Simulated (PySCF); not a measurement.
# Static response to an electric field

trans-Zr(NCMe)2Cl4, C4H6Cl4N2Zr (singlet state).
Cartesian coordinates in Å at the PBE0-D3(BJ)/def2-SVP level; atoms count from 1:
```
atom  x, y, z in Å
Zr1   -0.0669    0.0069    0.0023
N2    -0.0520    0.0601    2.3053
C3    -0.0090    0.1175    3.4543
C4     0.0501    0.2055    4.8945
H5     1.1000    0.2864    5.2119
H6    -0.3982   -0.6917    5.3445
H7    -0.4973    1.0976    5.2314
N8    -0.0505   -0.0695   -2.2986
C9    -0.0189   -0.1291   -3.4478
C10    0.0345   -0.2115   -4.8885
H11   -0.7059    0.4713   -5.3288
H12   -0.1903   -1.2407   -5.2037
H13    1.0406    0.0627   -5.2369
Cl14   2.2965   -0.2970   -0.3285
Cl15  -2.4244    0.3041   -0.3545
Cl16   0.2324    2.3732    0.3095
Cl17  -0.3693   -2.3461    0.3939
```

Level: PBE0/def2-SVPD (PySCF), static field, nuclei fixed, core orbitals frozen in the response. The polarisability tensor in these axes (au):

```
x   155.87   0.01   0.41
y     0.01 155.96   2.71
z     0.41   2.71 194.98
```

Problem. Diagonalise the tensor; give its mean and Δα, where Δα² is half the sum of the squared differences of the eigenvalues.

Solution. Principal values 155.77, 155.87 and 195.17 au; mean 168.94 au = 25.03 Å³ = 27.85 × 10⁻⁴⁰ C²·m²/J; Δα = 39.35 au (23 % of the mean).

Problem. What is the dipole moment, and where does it point?

Solution. (0.34, -0.04, -0.03) D, 0.35 D in size, pointing from the negative to the positive side. Measured along this direction, the outermost atoms are Cl15 at the negative end and Cl14 at the positive end.

Problem. Form Σ f/ω² (atomic units) for the 10 lowest TDDFT singlets, given as eV and f, and set it beside the mean polarisability, which is this sum over all singlets: 3.99, 0.0009; 3.99, 0.0009; 4.39, 0.0000; 4.42, 0.0000; 4.44, 0.0000; 4.47, 0.0018; 4.70, 0.0133; 4.70, 0.0135; 4.87, 0.0023; 4.98, 0.0104.

Solution. They add up to 1.43 au, 0.8 % of the 168.94 au; the largest single term is 0.45 au, from the state at 4.70 eV. Terms in order: 0.04, 0.04, 0.00, 0.00, 0.00, 0.07, 0.44, 0.45, 0.07, 0.31 au. Higher excitations give the rest. The strengths listed sum to 0.043.

Problem. Find the Langevin capture rate constant for H3O+ (19.018 u) meeting this molecule (311.833 u), k = 2.342 × 10⁻⁹ cm³/s × √(α in Å³ / reduced mass in u).

Solution. The reduced mass is 17.93 u, so k = 2.77 × 10⁻⁹ cm³/s. The formula leaves out the permanent dipole, which adds to the capture rate.

Problem. What would n − 1 = 2πNα be for an ideal gas of these molecules at 273.15 K and 1 atm, electronic part alone?

Solution. N = p/kT = 2.6868 × 10¹⁹ cm⁻³, so n − 1 = 2π × N × 25.03 × 10⁻²⁴ cm³ = 4226 × 10⁻⁶ at long wavelengths, for an ideal gas.

Problem. How large is μ²/3kT at 350 K beside α?

Solution. In Gaussian units μ²/3kT = 0.83 Å³ against 25.03 Å³, a ratio of 0.03; the Debye molar polarisation (4π/3)N_A(α + μ²/3kT) is 65.3 cm³/mol, leaving out the vibrational part.

Isolated species at its PBE0-D3(BJ)/def2-SVP geometry, gas phase. Atoms past krypton carry effective core potentials; spin–orbit coupling is left out.

Timing: the TDDFT PBE0/def2-SVPD run behind this (17 atoms in its input) took 2.8 min of wall time on one thread of Arm Neoverse V2, with a peak memory of 1.6 GiB. The host was shared with other jobs, which can slow a run.
